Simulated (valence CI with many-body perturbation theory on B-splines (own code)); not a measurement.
The numbers below are computed, except where a source is named.
Bh⁸⁶⁺: input, log and results

The program does CI of the valence electrons with many-body perturbation theory for a frozen closed Dirac-Fock core.

Command, and the settings that its task file holds:

```sh
python run_cv.py task.json out
```

```
atom Bh  Z=107  mass_number=270  rms_radius_fm=5.9733
core [Ar]
valence 3d4
avg = 1
basis = S
breit = 1
cap = 10000
capref = 1200
cscale = 1
de = 0.0
dress = 0
eps = 2e-08
extrap = 1
h = 0.27
hh = 1
l2 = 3
lcore = 6
maxit = 60
n2 = 5
natural = 1
nlev = 20
nno = [3, 3, 3, 3, 1]
nroot = 26
nsp = [3, 3, 2, 2, 0]
pt2 = 1
qed = 1
rpa = 1
s1 = 1
s2 = 1
s3 = 1
screen = 1
tol = 2e-05
whole = 1
```

Problem. What became of the run, and why?

Solution. It gave no result: the electrons of core and valence do not add up to the charge. The program said: "core and valence hold 22 electrons, the ion has 21".
